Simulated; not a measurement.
Computed with an electronic-structure code on PBE0-D4/def2-TZVP structures; ΔE is electronic, products minus reactants. CBS: MP2 limit from def2 TZ/QZ plus the TZ coupled-cluster correction, frozen cores. This one scheme is used for every species. DFT in def2-TZVPP. B3LYP here is the variant with VWN-RPA as its local correlation; programs differ in this. No spin–orbit coupling; open shells (•) take unrestricted orbitals. One conformer a species, not always the lowest. Close contacts that the SMILES don't draw, and that count in the energies: S···Al 2.50 Å in `[CH3][AlH][CH2]S`.

Consider the homolysis of the C–S bond: `[CH3][AlH][CH2]S` → `[CH2][AlH][CH3]`• + `[SH]`•.

```tsv
level	ΔE (eV)	difference from CCSD(T)/CBS
revPBE-D4	3.41	0.02
BLYP-D4	3.19	-0.20
r2SCAN0-D4	3.18	-0.21
ωB97M-V	3.43	0.04
PBE	3.44	0.05
B3LYP	3.02	-0.37
r2SCANh	3.20	-0.19
r2SCAN0	3.15	-0.24
MP2/def2-SVP	3.23	-0.16
MP2/CBS(def2)	3.64	0.25
CCSD(T)/CBS	3.39	0
```

Largest T1 diagnostic among the species: 0.011.

Leaving LDA and LC-ωPBE aside and taking each functional with its dispersion term where it has one, the values, not all of them listed here, spread over 0.54 eV, from BHLYP-D4 to PBE-D4. LDA lies +0.84 eV from PBE without D4, its usual overbinding. From r2SCAN to r2SCAN0 (25 % exact exchange), in def2-TZVPP and without D4, ΔE moves by −0.09 eV: exact exchange takes away binding that semilocal exchange gives to molecules. At CCSD(T), def2-SVP lies −0.32 eV from the extrapolated value and def2-TZVPP −0.14 eV: correlation converges slowly with the basis, and small sets miss more of it in the bonded molecule than in its fragments.

CCSD(T)/CBS has its own doubt, a few kJ/mol and more with outer-core shells, so smaller differences from it don't rank the levels.

Wall times of runs on species here (2 to 11 atoms): LC-wPBE/def2-TZVPP single point (2 runs), 0.66 to 4.4 s each; BLYP-D4/def2-TZVPP single point (3 runs), 0.81 to 3.5 s each; PBE0-D4/def2-TZVPP single point (3 runs), 1 to 5 s each; r2SCAN0-D4/def2-TZVPP single point (3 runs), 1 to 9 s each; PBE0-D4/def2-TZVP relaxation (3 runs), 1.9 to 55 s each; CCSD(T)/def2-TZVPP single point (3 runs), 1.4 s to 8 min each. They ran on 2 threads of AMD EPYC 7R13 or Arm Neoverse V1 (where recorded). Some hosts were shared, so the times are rough. The program was a development build.
